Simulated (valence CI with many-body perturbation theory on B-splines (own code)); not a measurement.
Results of a calculation; reference values are marked as such.
# Mt46+: what each term of the Hamiltonian does

Level of theory: valence CI with perturbative core correlation (CI+MBPT): three valence electrons over a frozen Dirac-Fock core [Kr] 4d10 4f14, radial functions for each j: 11 s, 11 p, 9 d, 7 f, 5 g, 2 h, 1 i, with the one-electron correlation potential Σ1, the two-electron term Σ2, the three-electron term Σ3, Breit, model QED; selected CI, second order for the rest (own B-spline code, finite nucleus).

The last digits are not significant, and no measured levels were compared; by estimate large intervals hold to a few tenths of a per cent, small ones and those within an open d or f shell to about a per cent. The list stops below the first excitations out of the core. The start configuration was taken from a lighter ion of the sequence.

Each rung adds one term. CI alone is the Dirac-Coulomb CI over the frozen core; QED comes last and gives the full result, which names the levels. Energies are above (5s^2 5p1/2) J=1/2 on the same rung, in eV.

Levels are named by their leading jj configuration (3d3/2^4 stands for four electrons in 3d with j = 3/2), which in mixed levels can hold well under half, so a name can repeat and another be missing. Letters in brackets count levels of one name in rising energy.

| Level | CI alone |
| --- | --- |
| (5s 5p1/2^2) J=1/2 | 106.25 |
| (5s^2 5p3/2) J=3/2 | 228.73 |
| (5s 5p1/2 5p3/2) J=3/2 [a] | 322.20 |
| (5s 5p1/2 5p3/2) J=5/2 | 330.21 |
| (5s 5p1/2 5p3/2) J=3/2 [b] | 340.02 |
| (5s 5p1/2 5p3/2) J=1/2 | 341.10 |

**Question.** What do these energies become with core correlation, Breit and QED?

**Answer.** (5s 5p1/2^2) J=1/2 106.09 (-0.159); (5s^2 5p3/2) J=3/2 227.80 (-0.927); (5s 5p1/2 5p3/2) J=3/2 [a] 321.99 (-0.206); (5s 5p1/2 5p3/2) J=5/2 329.45 (-0.766); (5s 5p1/2 5p3/2) J=3/2 [b] 338.39 (-1.626); (5s 5p1/2 5p3/2) J=1/2 339.03 (-2.065).

**Question.** How does the ionisation energy move along the ladder, and which term matters most?

**Answer.** CI alone 2099.3, + Σ1 2102.9, + Σ2 2103.6, + Σ3 2103.6, + Breit 2099.4, + QED 2099.0 eV. The largest step is Breit, -4.2 eV.

Cost: the calculation behind this needed 83 s of wall time on one thread of Intel Xeon Platinum 8375C (Ice Lake). The host was shared with other jobs, which can slow a run.
